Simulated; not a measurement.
Starting geometry of a relaxation: Neopentasilane, multiplicity 3.

```xyz
17

Si    -0.3965    -0.8871    -2.1295
Si     0.0257     0.0157    -0.0145
Si    -0.0027     2.3342    -0.1091
Si    -1.6515    -0.7114     1.4745
Si     2.0812    -0.7479     0.7808
H     -1.7038    -0.4209    -2.6613
H     -0.4252    -2.3402    -2.1370
H      0.5858    -0.5045    -3.1072
H      0.2782     2.9529     1.2033
H     -1.3185     2.8949    -0.5836
H      1.0196     2.8375    -1.0326
H     -3.0204    -0.2647     1.0458
H     -1.7481    -2.1864     1.5604
H     -1.4987    -0.1985     2.8398
H      2.1572    -2.2340     0.8956
H      3.2129    -0.3030    -0.1061
H      2.4049    -0.2365     2.0806
```
Charge 0, spin multiplicity 3.

Method: B3LYP (VWN5)/def2-TZVP, unrestricted.

After 54 energy evaluations the energy has fallen by 69.9 kcal/mol and it ends as separated H9Si4 + H3Si (closest contact H10···H14 7.7 Å), SMILES [SiH3].[SiH3][Si]([SiH3])[SiH3]. Against the intended bonding: No longer counted as bonds: Si2–Si4 (2.36 → 9.13 Å). The end point: no bound minimum reached, the pieces drift apart.

Final geometry:
```xyz
17

Si     0.8068    -0.7907    -2.7051
Si     1.5979     0.2482    -0.7626
Si     1.2205     2.5522    -0.5961
Si    -6.4180    -1.2134     3.3558
Si     3.6459    -0.5267     0.0642
H     -0.5994    -0.3859    -2.9508
H      0.8614    -2.2643    -2.5410
H      1.6099    -0.4272    -3.9023
H      1.5359     3.0115     0.7790
H     -0.2040     2.8484    -0.8870
H      2.0586     3.3280    -1.5479
H     -7.2285    -1.7851     4.4589
H     -5.7175    -2.2812     2.6011
H     -5.4577    -0.2054     3.8677
H      3.6281    -2.0087     0.1342
H      4.7881    -0.1164    -0.7944
H      3.8721     0.0166     1.4262
```

At this level the state lies 66.9 kcal/mol above the end found at multiplicity 1. At the end point <S²> = 2.01. Which piece holds the spin is not read from the run. Distances between the pieces and their soft modes are only loosely converged. Bonds are judged by distance (1.2 times the sum of covalent radii, 1.32 for bridging hydrogen, 1.5 where pieces are held stiffly; atoms across a flat four-ring of two O, N, S or halogen bridges, and doubly bridged s-block atoms, are not joined).
